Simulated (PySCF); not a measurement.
Calculation: B3LYP-D3(BJ)/def2-TZVP // BP86-D3(BJ)/def2-SVP run with PySCF. Isolated molecules, 0 K electronic values unless said otherwise. One relaxed conformer stands for a flexible species; it need not be the lowest. B3LYP has the VWN-RPA correlation part, as in Gaussian. 

Reference species: [Zn(OCH3)(Cl)] (neutral, multiplicity 1).

The mean distance from the central atom to its bonded neighbours is 1.943 Å and the charge on the central atom (meta-Löwdin) comes out as 1.26 e. The charge on the central atom (Mulliken) is 0.59 e and the coordination number is 2.

Changed species: [Zn(OCH3)2] (Y = OCH3; the reference has Y = Cl).

**Question.** What does the change do to the mean distance from the central atom to its bonded neighbours, charge on the central atom (meta-Löwdin), charge on the central atom (Mulliken) and coordination number?

**Answer.** the mean distance from the central atom to its bonded neighbours drops by 0.161 Å, to 1.782 Å; the charge on the central atom (meta-Löwdin) increases by 0.03 e, to 1.29 e; the charge on the central atom (Mulliken) stays essentially unchanged; the coordination number stays at 2.
